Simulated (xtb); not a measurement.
xtb input (GFN2-xTB):

```bash
xtb mol.xyz --gfn 2 --sp --chrg -1 --uhf 1
```
mol.xyz:
```
3

C     -0.00000000    -0.00000000    -1.28727137
C      0.00000000     0.00000000     0.00000000
C      0.00000000     0.00000000     1.28727137
```

End of the output:

```
         :::::::::::::::::::::::::::::::::::::::::::::::::::::
         ::                     SUMMARY                     ::
         :::::::::::::::::::::::::::::::::::::::::::::::::::::
         :: total energy              -6.296467466633 Eh    ::
         :: gradient norm              0.046338849093 Eh/a0 ::
         :: HOMO-LUMO gap              0.000000000000 eV    ::
         ::.................................................::
         :: SCC energy                -6.425909474994 Eh    ::
         :: -> isotropic ES            0.135975019948 Eh    ::
         :: -> anisotropic ES          0.006431154170 Eh    ::
         :: -> anisotropic XC          0.009193454026 Eh    ::
         :: -> dispersion             -0.001386519400 Eh    ::
         :: repulsion energy           0.129442008361 Eh    ::
         :: add. restraining           0.000000000000 Eh    ::
         :: total charge              -1.000000000000 e     ::
         :::::::::::::::::::::::::::::::::::::::::::::::::::::

           -------------------------------------------------
          |                Property Printout                |
           -------------------------------------------------

    * Orbital Energies and Occupations

         #    Occupation            Energy/Eh            Energy/eV
      -------------------------------------------------------------
         1        2.0000           -0.3210251              -8.7355
         2        2.0000           -0.2949256              -8.0253
         3        2.0000           -0.1377033              -3.7471
         4        2.0000           -0.1213696              -3.3026
         5        2.0000           -0.1213696              -3.3026
         6        2.0000           -0.0640688              -1.7434
         7        0.5000           -0.0026437              -0.0719 (HOMO)
         8        0.5000           -0.0026437              -0.0719 (LUMO)
         9                          0.1950098               5.3065
        10                          0.1950098               5.3065
        11                          0.6498112              17.6823
        12                          1.4020031              38.1504
      -------------------------------------------------------------
                  HL-Gap            0.0000000 Eh            0.0000 eV
             Fermi-level           -0.0181541 Eh           -0.4940 eV

     #   Z          covCN         q      C6AA      α(0)
     1   6 C        0.982    -0.449    53.304    12.263
     2   6 C        1.962    -0.103    33.917     9.405
     3   6 C        0.982    -0.449    53.304    12.263

 Mol. C6AA /au·bohr⁶  :        417.156054
Note: The following floating-point exceptions are signalling: IEEE_DENORMAL
normal termination of xtb
 Mol. C8AA /au·bohr⁸  :      12064.877988
 Mol. α(0) /au        :         33.931440

Wiberg/Mayer (AO) data.
largest (>0.10) Wiberg bond orders for each atom

 ---------------------------------------------------------------------------
     #   Z sym  total        # sym  WBO       # sym  WBO       # sym  WBO
 ---------------------------------------------------------------------------
     1   6 C    2.261 --     2 C    1.982     3 C    0.280
     2   6 C    3.963 --     3 C    1.982     1 C    1.982
     3   6 C    2.261 --     2 C    1.982     1 C    0.280
 ---------------------------------------------------------------------------

Topologies differ in total number of bonds
Writing topology from bond orders to xtbtopo.mol

molecular dipole:
                 x           y           z       tot (Debye)
 q only:        0.000       0.000      -0.000
   full:        0.000      -0.000      -0.000       0.000
molecular quadrupole (traceless):
                xx          xy          yy          xz          yz          zz
 q only:        2.654       0.000       2.654       0.000       0.000      -5.308
  q+dip:        3.350       0.000       3.350       0.000      -0.000      -6.700
   full:        4.822      -0.000       4.822       0.000      -0.000      -9.643

           -------------------------------------------------
          | TOTAL ENERGY               -6.296467466633 Eh   |
          | GRADIENT NORM               0.046338849093 Eh/α |
          | HOMO-LUMO GAP               0.000000000000 eV   |
           -------------------------------------------------

------------------------------------------------------------------------
------------------------------------------------------------------------
 total:
 SCF:
```
